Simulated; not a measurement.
```yaml
crystal:
  periodic: [false, false, false]
  atoms:
    - {symbol: C, position_ang: [0.235229, 2.588559, -0.179080]}
    - {symbol: C, position_ang: [0.452685, 1.354143, -0.102568]}
    - {symbol: B, position_ang: [0.923214, 0.070133, 0.160383]}
    - {symbol: Si, position_ang: [-0.628826, -1.622460, 0.041080]}
    - {symbol: H, position_ang: [0.111963, 3.600335, -0.484618]}
    - {symbol: H, position_ang: [1.970335, -0.431872, 0.667187]}
    - {symbol: H, position_ang: [-1.006511, -1.583461, -1.435004]}
    - {symbol: H, position_ang: [-0.001755, -2.773765, 0.155802]}
    - {symbol: H, position_ang: [-1.805308, -1.093453, 0.961782]}
basis:
  gaussian: {orbitals: aug-cc-pVDZ, fitting: {mean_field: cc-pVTZ-jkfit}, point_charges: [{charge: 2.00, position_ang: [5.105, 0.991, -0.901]}]}
total_charge: -1
magnetization: {spin_polarized: true, initial_magnetization: 1}
hamiltonian: {xc: {name: rPW86-PBE}, dispersion: rvv10}
output: {forces: true}
```

```sh
$ dft run in.yaml --threads 2 --pin off --events-out ev --progress --plain --max-ram 4352MiB
```

It prints (some lines left out):

```
Functional definition: rPW86-PBE+rVV10
508 factors; integrals over basis functions are off by at most 2.8e-1 eV
mean field evaluation 1: about -10726.9957 eV, gradient 2.6e1 eV
mean field evaluation 2: about -10717.4258 eV, gradient 4.5e1 eV
mean field evaluation 4: about -10731.4622 eV, gradient 7.2e0 eV
mean field evaluation 8: about -10731.7848 eV, gradient 2.4e-1 eV
mean field evaluation 16: about -10731.7854 eV, gradient 2.6e-4 eV
mean field -10731.78539831 eV, -394.3858391225 hartree, gradient 2.2e-5 eV, S^2 0.756866; 1 other end points of the search recorded, 0 dependent functions left out
reference -10731.78555804 eV, -394.3858449924 hartree; 19, 18 occupied and 122, 123 virtual orbitals, 508 factors
Total energy: -10731.78555804 eV, -394.3858449924 hartree
Atom 0 at     0.235229     2.588559    -0.179080 Å, force     0.599183    -1.511748     0.248844 eV/Å
Atom 1 at     0.452685     1.354143    -0.102568 Å, force    -1.593850     3.251018    -0.001506 eV/Å
Atom 2 at     0.923214     0.070133     0.160383 Å, force     4.066996    -3.502583    -2.880026 eV/Å
Atom 3 at    -0.628826    -1.622460     0.041080 Å, force    -2.686842     6.124477     0.702389 eV/Å
Atom 4 at     0.111963     3.600335    -0.484618 Å, force    -0.055905     0.762546    -0.014284 eV/Å
Atom 5 at     1.970335    -0.431872     0.667187 Å, force    -1.458858    -0.077821     1.639619 eV/Å
Atom 6 at    -1.006511    -1.583461    -1.435004 Å, force    -0.179396    -0.487328     0.279887 eV/Å
Atom 7 at    -0.001755    -2.773765     0.155802 Å, force     2.269254    -3.874630     0.133603 eV/Å
Atom 8 at    -1.805308    -1.093453     0.961782 Å, force     1.040063    -0.631911    -0.537660 eV/Å
Dipole moment:    -8.672082    -1.598726     1.208556 e Å
```

Run time 13 s (2 threads of an Arm Neoverse V2 on a shared host); peak host memory 0.3 GiB.
